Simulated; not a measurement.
One change: `CC(N)[SeH]` becomes `BCC(C)N`.

PBE0-D4/def2-TZVP geometries, multiplicity 1. Each molecule was computed in one conformer, which needn't be the lowest.

Scalar relativity is left out up to krypton. Spin–orbit coupling is left out; it splits and shifts lone-pair levels of the heavy atoms by tenths of an eV.

```
                             property  `CC(N)[SeH]`
    HOMO energy (PBE/def2-TZVPP) / eV         -5.24
   LUMO energy (PBE0/def2-TZVPP) / eV          0.17
  HOMO energy (B3LYP/def2-TZVPP) / eV         -6.18
    LUMO energy (PBE/def2-TZVPP) / eV         -0.74
LUMO energy (ωB97M-V/def2-TZVPP) / eV          1.94
HOMO energy (ωB97M-V/def2-TZVPP) / eV         -8.62
```

Q: Give the same properties after the change, and the shifts. (An estimate is asked.)

A: The calculation gave: 
```json
{"property": "HOMO energy (PBE/def2-TZVPP) / eV", "`BCC(C)N`": "-5.42", "shift": "-0.18"}
{"property": "LUMO energy (PBE0/def2-TZVPP) / eV", "`BCC(C)N`": "-1.24", "shift": "-1.41"}
{"property": "HOMO energy (B3LYP/def2-TZVPP) / eV", "`BCC(C)N`": "-6.65", "shift": "-0.47"}
{"property": "LUMO energy (PBE/def2-TZVPP) / eV", "`BCC(C)N`": "-2.28", "shift": "-1.54"}
{"property": "LUMO energy (ωB97M-V/def2-TZVPP) / eV", "`BCC(C)N`": "0.67", "shift": "-1.27"}
{"property": "HOMO energy (ωB97M-V/def2-TZVPP) / eV", "`BCC(C)N`": "-9.30", "shift": "-0.68"}
```

With PBE0 the HOMO falls by 0.49 eV and the LUMO falls by 1.41 eV, so the gap narrows by about 0.92 eV. PBE moves the HOMO by -0.18 eV and ωB97M-V by -0.68 eV.

Positive LUMOs are unbound, so they and the gaps depend on the basis.

B3LYP here is the variant with VWN-RPA as its local correlation; programs differ in this.

Wall-clock times of runs on species here (11 to 15 atoms): PBE0-D4/def2-TZVPP single point (2 runs), 2.3 to 3.8 s each; B97M-V/def2-TZVPP single point, 7.5 s; wB97M-V/def2-TZVPP single point (2 runs), 9 to 15 s each; PBE0-D4/def2-TZVP relaxation (2 runs), 22 to 33 s each; PBE0-D4/def2-TZVP vibrational analysis, 1.9 min. They ran on 4 threads of Arm Neoverse V1 or Arm Neoverse V2. The hosts were shared with other jobs. The program was a development build.
